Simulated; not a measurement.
The thulium ion Tm4+, 65 electrons, occupied as [Xe] 4f11.

Calculated with a radial shooting solver on a logarithmic mesh with Libxc functionals: Dirac Kohn-Sham, PBE, spin-unpolarised, spherical densities, point nucleus; open shells fill j = l - 1/2 first.

Energy parts (eV):
| part | energy |
|---|---|
| total | -369500.40 |
| kinetic | 409269.00 |
| electron-nucleus | -912496.94 |
| Hartree | 141482.08 |
| exchange-correlation | -7754.54 |

Orbitals (lengths in bohr, moments of r in powers of bohr; <r^-3> diverges for s and p1/2):
1s1/2: occ. 2; eigenvalue (eV) -59273.63; <r^4> 8.076e-07; <r> 0.02001; <r^2> 0.0005483
2s1/2: occ. 2; eigenvalue (eV) -10040.56; <r^4> 0.0001243; <r> 0.08429; <r^2> 0.008456
2p1/2: occ. 2; eigenvalue (eV) -9571.603; <r^4> 0.00007591; <r> 0.07008; <r^2> 0.006090
2p3/2: occ. 4; eigenvalue (eV) -8591.461; <r^4> 0.0001047; <r> 0.07747; <r^2> 0.007306; <r^-3> 12820
3s1/2: occ. 2; eigenvalue (eV) -2300.864; <r^4> 0.004693; <r> 0.2205; <r^2> 0.05571
3p1/2: occ. 2; eigenvalue (eV) -2094.750; <r^4> 0.004201; <r> 0.2103; <r^2> 0.05149
3p3/2: occ. 4; eigenvalue (eV) -1887.828; <r^4> 0.005336; <r> 0.2242; <r^2> 0.05828; <r^-3> 2812
3d3/2: occ. 4; eigenvalue (eV) -1536.598; <r^4> 0.003729; <r> 0.1973; <r^2> 0.04579; <r^-3> 480.0
3d5/2: occ. 6; eigenvalue (eV) -1491.398; <r^4> 0.004014; <r> 0.2016; <r^2> 0.04767; <r^-3> 417.8
4s1/2: occ. 2; eigenvalue (eV) -498.2377; <r^4> 0.1131; <r> 0.4968; <r^2> 0.2788
4p1/2: occ. 2; eigenvalue (eV) -415.3046; <r^4> 0.1261; <r> 0.5049; <r^2> 0.2904
4p3/2: occ. 4; eigenvalue (eV) -368.3082; <r^4> 0.1603; <r> 0.5364; <r^2> 0.3274; <r^-3> 639.5
4d3/2: occ. 4; eigenvalue (eV) -231.8501; <r^4> 0.2174; <r> 0.5615; <r^2> 0.3659; <r^-3> 94.15
4d5/2: occ. 6; eigenvalue (eV) -223.2452; <r^4> 0.2348; <r> 0.5725; <r^2> 0.3802; <r^-3> 80.50
4f5/2: occ. 6; eigenvalue (eV) -57.2753; <r^4> 0.9796; <r> 0.7071; <r^2> 0.6350; <r^-3> 13.10
4f7/2: occ. 5; eigenvalue (eV) -55.9274; <r^4> 1.045; <r> 0.7173; <r^2> 0.6543; <r^-3> 12.56
5s1/2: occ. 2; eigenvalue (eV) -101.2267; <r^4> 3.595; <r> 1.183; <r^2> 1.570
5p1/2: occ. 2; eigenvalue (eV) -77.3424; <r^4> 5.480; <r> 1.302; <r^2> 1.912
5p3/2: occ. 4; eigenvalue (eV) -70.5103; <r^4> 7.077; <r> 1.389; <r^2> 2.174; <r^-3> 92.18
5d3/2: occ. 0; eigenvalue (eV) -38.7268; <r^4> 23.56; <r> 1.837; <r^2> 3.854; <r^-3> 8.069
5d5/2: occ. 0; eigenvalue (eV) -38.0016; <r^4> 25.24; <r> 1.871; <r^2> 3.995; <r^-3> 6.882
6s1/2: occ. 0; eigenvalue (eV) -33.9444; <r^4> 88.61; <r> 2.682; <r^2> 7.985
6p1/2: occ. 0; eigenvalue (eV) -27.5913; <r^4> 143.7; <r> 3.018; <r^2> 10.14
6p3/2: occ. 0; eigenvalue (eV) -26.1957; <r^4> 172.0; <r> 3.158; <r^2> 11.10; <r^-3> 19.44

The highest occupied level is 4f7/2 at -55.927 eV. Summed over all electrons, <r^2> = 29.91 bohr^2, which gives a Langevin (diamagnetic) susceptibility term of -23.7 x 10^-6 cm^3/mol.

The calculation behind this took 0.17 s (wall time) on one thread (processor not recorded).
